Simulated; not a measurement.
Reaction (ligand exchange at the Si–C bond): `C=C([SiH3])Br` + `N[SiH](Cl)Cl` → `[SiH3]N[SiH](Cl)Cl` + `C=CBr`

Program: an electronic-structure code. Geometries: PBE0-D4/def2-TZVP. ΔE: electronic, gas phase. CCSD(T)/CBS adds triple-zeta CCSD(T) − MP2 to the extrapolated MP2 energy (def2 sets, frozen cores). DFT in def2-TZVPP. For Br outer-core shells are correlated without core-valence functions, which leaves a few kJ/mol of doubt a bond. Scalar relativity is left out up to krypton. Each species was taken in one conformer, which may not be the lowest.

```csv
level,ΔE (kJ/mol)
PBE,-41.2
PBE0,-45.0
MP2/def2-TZVPP,-48.8
SCS-MP2/def2-TZVPP,-51.2
```

(1) What does CCSD(T)/CBS give? (An estimate is asked.)

Largest T1 diagnostic among the species: 0.010.

Answers

(1) The calculation gave: -47.8 kJ/mol. The listed levels differ from it by 6.6, 2.8, -1.0, -3.4 kJ/mol.

In def2-TZVPP, CCSD(T) changes the Hartree–Fock value by +9.1 kJ/mol (the triples alone add +2.0 kJ/mol) and MP2 changes it by +9.8 kJ/mol. From PBE to PBE0 (25 % exact exchange), in def2-TZVPP and without D4, ΔE moves by −3.9 kJ/mol.

CCSD(T)/CBS has its own doubt, a few kJ/mol and more with outer-core shells, so smaller differences from it don't rank the levels.

Wall-clock times of runs on species here (6 to 10 atoms): PBE0-D4/def2-TZVPP single point (4 runs), 1.1 to 4.6 s each; PBE0-D4/def2-TZVP vibrational analysis (3 runs), 29 s to 2.9 min each. They ran on 2 to 4 threads of various AMD EPYC and Arm Neoverse processors. The hosts were shared with other jobs. The program was a development build.
